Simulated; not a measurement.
Q: Coherent X-ray form factor from a spherical all-electron density. Method: Dirac Kohn-Sham, PBE, spin-unpolarised, spherical densities, point nucleus; computed with a radial shooting solver on a logarithmic mesh with Libxc functionals.

sin(theta)/lambda (1/angstrom)  f0 (electrons)
0.05                                    84.162
0.1                                     81.819
0.15                                    78.404
0.2                                     74.440
0.25                                    70.366
0.3                                     66.461
0.4                                     59.525
0.5                                     53.647
0.6                                     48.548
0.8                                     40.223
1                                       33.908
1.25                                    27.796
1.5                                     23.017
2                                       16.900

The species is in the configuration that NIST lists as its ground one. Which atom or ion scatters so?

A: The actinium ion Ac4+, [Hg] 6p5. Extrapolating in s^2 from the first two rows gives f0(0) = 84.9, near the electron count 85; among species with that count, the fall with angle is slower the higher Z, and the table is that of Z = 89; from so few rows the species is fixed only to a neighbour or two.

Run time: the run behind this needed 3.6 s on one thread (processor not recorded).
